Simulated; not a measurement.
Values are calculated unless marked as measured or tabulated.
Mean orbital radii <r> (bohr) of neutral rutherfordium, [Rn] 5f14 6d2 7s2, at several levels of relativity; Dirac values are averaged over j with weights 2j + 1. Spin-unpolarised spherical Kohn-Sham, PBE, point nucleus unless stated (finite: rms radius 5.9532 fm), a radial shooting solver on a logarithmic mesh with Libxc functionals. A level marked "c x" has the speed of light scaled by that factor and shares open shells by 2j + 1; other Dirac levels either fill j = l - 1/2 first or share by 2j + 1.

shell  non-rel.  scalar-rel.  scalar-rel., finite nucleus  Dirac, 2j+1 shares  change of magnitude, last against first (%)
4s       0.3117       0.2609                       0.2615              0.2607                                       -16.36
4p       0.3092       0.2876                       0.2876              0.2843                                        -8.06
4d       0.3015       0.2969                       0.2969              0.2971                                        -1.44
4f       0.2813       0.2851                       0.2850              0.2857                                        +1.56
5s       0.6231       0.5242                       0.5253              0.5249                                       -15.75
5p       0.6425       0.5998                       0.5998              0.5946                                        -7.46
5d       0.6931       0.6881                       0.6880              0.6898                                        -0.48
6s        1.404        1.138                        1.141               1.142                                       -18.68
6p        1.573        1.460                        1.460               1.448                                        -7.93
5f       0.8822       0.9420                       0.9417              0.9474                                        +7.39
6d        2.485        2.850                        2.846               2.864                                       +15.26
7s        4.091        3.274                        3.284               3.277                                       -19.89

Timing: 4 timed runs behind this took 0.15 to 0.25 s of wall time each, on one thread of Arm Neoverse V2. The hosts were shared with other jobs, which can slow a run.
